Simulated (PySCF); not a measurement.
Gas-phase reaction: 2 Si(OH)3OCH3 ⇌ Si2O(OH)6 + CH3OCH3

Method: PySCF energies (xtb for GFN2) plus ideal-gas RRHO corrections (1 bar). † marks an energy on the PBE0/def2-TZVP geometry and frequencies; other levels use their own. MP2 freezes the core. 6-31G* has spherical d functions here. All species are closed-shell singlets. B3LYP is the form with VWN-RPA correlation. No R ln 2 is added for the mirror-image form of Si(OH)3OCH3, Si2O(OH)6. Si(OH)3OCH3, Si2O(OH)6: computed as isolated molecules; such fragments, hydroxides, amides, oligomers or adducts are transient or little studied in the gas. MP2 isn't extrapolated to the basis-set limit; its ΔH°(298 K) is -50.4 kJ in def2-SVP and -43.9 kJ in def2-TZVPP. The harmonic model lacks anharmonicity and excited electronic states, which grow with temperature; levels with a mode under 35 cm⁻¹ are left out. Internal rotation in Si(OH)3OCH3, Si2O(OH)6, CH3OCH3 is treated as a harmonic vibration of one conformer, which makes the entropy rough.

```json
[
 {"level": "B3LYP/def2-TZVP†", "ΔE electronic, kJ": "-38", "ΔH°(298 K), kJ": "-38", "ΔS°(298 K), J/K": "-40", "ΔG°(1600 K), kJ": "31"},
 {"level": "GFN2-xTB", "ΔE electronic, kJ": "-50", "ΔH°(298 K), kJ": "-51", "ΔS°(298 K), J/K": "-30", "ΔG°(1600 K), kJ": "-1"},
 {"level": "HF/6-31G*", "ΔE electronic, kJ": "-43", "ΔH°(298 K), kJ": "-42", "ΔS°(298 K), J/K": "-36", "ΔG°(1600 K), kJ": "19"},
 {"level": "MP2/def2-SVP†", "ΔE electronic, kJ": "-51", "ΔH°(298 K), kJ": "-50", "ΔS°(298 K), J/K": "-40", "ΔG°(1600 K), kJ": "18"},
 {"level": "PBE/def2-TZVP†", "ΔE electronic, kJ": "-42", "ΔH°(298 K), kJ": "-41", "ΔS°(298 K), J/K": "-40", "ΔG°(1600 K), kJ": "27"}
]
```
ΔH° is lowest at GFN2-xTB and highest at B3LYP/def2-TZVP†. No reference value is set beside these.
